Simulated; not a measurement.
Input:

```yaml
crystal:
  periodic: [false, false, false]
  atoms:
    - { symbol: W, position_ang: [0.0, 0.0, 0.0] }
    - { symbol: H, position_ang: [0.8322, 0.0, 1.7303] }
    - { symbol: F, position_ang: [1.8273, 0.0, 0.9293] }
    - { symbol: F, position_ang: [0.0, 1.85, 0.0] }
    - { symbol: Cl, position_ang: [-2.39, 0.0, 0.0] }
    - { symbol: F, position_ang: [0.0, -1.85, 0.0] }
    - { symbol: H, position_ang: [0.0, 0.0, -1.72] }
basis:
  gaussian: { orbitals: def2-SVP }
hamiltonian:
  xc: pbe
relax:
  f_tol: 0.15
  max_steps: 25
  restrain:
    - { distance: [1, 2], at: 2.12, k: 30.0 }
    - { distance: [0, 1], at: 1.72, k: 30.0 }
    - { distance: [0, 2], at: 1.85, k: 30.0 }
```

Run as:

```bash
$ dft run input.yaml --threads 2 --pin off --max-ram 3072MiB --backend cpu --events-out ev --progress --plain --runs-dir out
```

Hardware: 2 threads of Intel(R) Xeon(R) 6975P-C (Granite Rapids), on a shared host.

Q: Roughly how long does this run take, and how much memory?

A: 21 s, with a peak of 0.21 GiB, for 13 ionic steps.
